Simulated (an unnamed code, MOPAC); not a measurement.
C-H bond dissociation enthalpy at 298 K of compounds of Ge, in kcal/mol, species as SMILES. Terms: open shells spin-unrestricted; no spin-orbit coupling; PM7 with its own dispersion and hydrogen-bond terms; dispersion terms only where a functional's name holds one; non-relativistic. First-principles rows: single points at B3LYP-D3(BJ) geometries (unnamed code), with unscaled harmonic terms from B3LYP/6-31G* (LANL2DZ past Ar) (unnamed code) at its own minima. Semi-empirical rows: MOPAC heats of formation at their own minima for 298 K.

wB97M-V/def2-TZVPD (unnamed code) is a level with limits of its own, not a measurement.

The rows were drawn at random among computed neutral closed-shell members with both values; the withheld row is one of them. Species whose geometry shows other bonds than their SMILES are left out. No case is left out for the size of its miss. Left out are saddle points of the reference geometry, anions that the best level run finds unbound, excited spin states, species near biochemistry, 298 K rows of species without real B3LYP wavenumbers, cases with under five habitual levels, runs that failed or that the program found above a lower state of the same kind, table entries that another table contradicts, and a share of species set aside by lot. Sets whose x spans too little, or whose line has r² under 0.6, are not shown.

| case | PM7 (MOPAC) (x) | wB97M-V/def2-TZVPD (unnamed code) (y) |
|---|---|---|
| [CH3][Ge]([CH3])([F])[F] [difluoro(dimethyl)germane], to [CH2][Ge]([CH3])([F])[F] + H atom | 94.8 | 103.8 |
| C(C)[O][GeH3], to [CH2]C[O][GeH3] + H atom | 87.4 | 101.7 |
| [CH3][GeH2][CH3] [dimethylgermane], to [CH2][GeH2][CH3] + H atom | 92.8 | 102.3 |
| [O]([GeH3])CC, to C[CH][O][GeH3] + H atom | 67.3 | 92.8 |
| C[N](C)[GeH3], to [CH2][N](C)[GeH3] + H atom | 63.3 | 89.8 |

Q: Fit y = a + b·x by least squares, and use it to estimate the value at wB97M-V/def2-TZVPD (unnamed code) for CC(=O)[O][GeH3], to [CH2]C(=O)[O][GeH3] + H atom, where PM7 (MOPAC) gives 91.5 kcal/mol.

A: Means: x 81.120, y 98.080. Sums about the means: Sxx 871.55, Sxy 370.79. Slope b = Sxy/Sxx = 0.4254, intercept a = mean y - b·mean x = 63.57; the rows scatter about the line by 0.68 (root mean square), r² = 0.99. A constant shift, the mean of y - x, would give 108.5 kcal/mol. Prediction for CC(=O)[O][GeH3], to [CH2]C(=O)[O][GeH3] + H atom: 102.5 kcal/mol. The value at wB97M-V/def2-TZVPD (unnamed code) is 97.9 kcal/mol, so the fit misses by +4.6 kcal/mol, against -6.4 kcal/mol without it. The fit is meant for species like these alone.
